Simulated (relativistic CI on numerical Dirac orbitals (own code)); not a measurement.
Rn XLV: q coefficients and field-shift factors

Calculated at this level of theory: Dirac-Coulomb-Breit CI, orbitals from a KLI potential per configuration, derivatives by finite differences, unscaled Slater integrals, QED left out (own radial code, finite nucleus).

CI space (outside the closed core [Ar] 3d10): 4s²4p⁶4d⁶, 4s²4p⁶4d⁵4f, 4s²4p⁴4d⁸, 4s4p⁶4d⁷, 4p⁶4d⁸, 4s²4p⁶4d⁵5s, 4s²4p⁶4d⁴5s², 4s4p⁶4d⁶5s. Levels of other configurations are missing.

With x = (α/α₀)² − 1 an excitation energy changes as ω = ω₀ + qx; K = 2q/ω₀ is the relative enhancement. Terms are leading LS components, so labels can repeat. The field-shift factor is F = δν/δ⟨r²⟩ for the transition from the lowest level.

Lowest level 4s²4p⁶4d⁶ ³F4.

```csv
Level,ω₀ (cm⁻¹),q (cm⁻¹),K,F (GHz/fm²)
4s²4p⁶4d⁶ ³P2,27671,3167,0.229,-1.49
4s²4p⁶4d⁶ ³P0,97608,17860,0.366,1.3
4s²4p⁶4d⁶ ⁵D3,287129,328600,2.29,16.6
4s²4p⁶4d⁶ ⁵D4,294768,319700,2.17,16.9
4s²4p⁶4d⁶ ⁵D1,304306,329700,2.17,16.4
4s²4p⁶4d⁶ ³G5,330943,319600,1.93,17.2
4s²4p⁶4d⁶ ³H6,334773,318800,1.9,17.8
4s²4p⁶4d⁶ ³F2,351774,324100,1.84,15
4s²4p⁶4d⁶ ³D3,359971,325200,1.81,16.7
4s²4p⁶4d⁶ ³P0,392743,318800,1.62,15.9
4s²4p⁶4d⁶ ³P1,411884,330800,1.61,16.9
4s²4p⁶4d⁶ ³D2,415405,337400,1.62,17.6
4s²4p⁶4d⁶ ¹G4,415894,329600,1.59,18
```

At this charge energies of transitions that change n are usually good to better than 1 %, and those within a shell (Δn = 0) to a few per cent.
